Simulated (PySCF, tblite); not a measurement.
Isomers of C8H9O (doublet state), one GFN2-xTB conformer each. Single-point energies are computed at B3LYP/pcH-1 (PySCF, gas phase, no added dispersion term), electronic only. GFN2-xTB treats the open shell by occupation alone, and not every SCF solution was tested for stability.

Problem. Rank them by B3LYP/pcH-1 energy, lowest first (kcal/mol).
A. `[CH2:1]=[CH:2][C:3]1=[CH:4][C:5](=[O:6])[CH:7][CH2:8][CH2:9]1` (doublet state) with C1–C2–C3–C4 170°, C3–C4–C5–O6 167°, C4–C5–C7–C8 -2°, C5–C7–C8–C9 31°, C7–C8–C9–C3 -42°
B. `[CH2:1]=[CH:2][C:3]1=[CH:4][C:5](=[O:6])[CH2:7][CH2:8][CH:9]1` (doublet state) with C1–C2–C3–C4 159°, C3–C4–C5–O6 -174°, C4–C5–C7–C8 -36°, C5–C7–C8–C9 45°, C7–C8–C9–C3 -29°

Solution. B (0.0), A (6.1).

GFN2-xTB itself gives, in the same order: 0.0, 9.0. Both levels put the same isomer lowest.

Problem. What happens when harmonic zero-point energies from GFN2-xTB frequencies are added?

Solution. 
| SMILES | ZPE (kcal/mol) | electronic (kcal/mol) | with ZPE (kcal/mol) |
| --- | --- | --- | --- |
| C=CC1=CC(=O)CC[CH]1 | 89.7 | 0.0 | 0.0 |
| C=CC1=CC(=O)[CH]CC1 | 89.5 | 6.1 | 6.0 |

The zero-point energies span 0.2 kcal/mol. The order is unchanged.

Wall time of the runs with 18 atoms in the input: PySCF (2 runs), 83 s to 2 min each. They ran on one thread of AMD EPYC 7B13 or Arm Neoverse V1. Each time covers all that its run computed. The hosts were shared, so the times are rough.
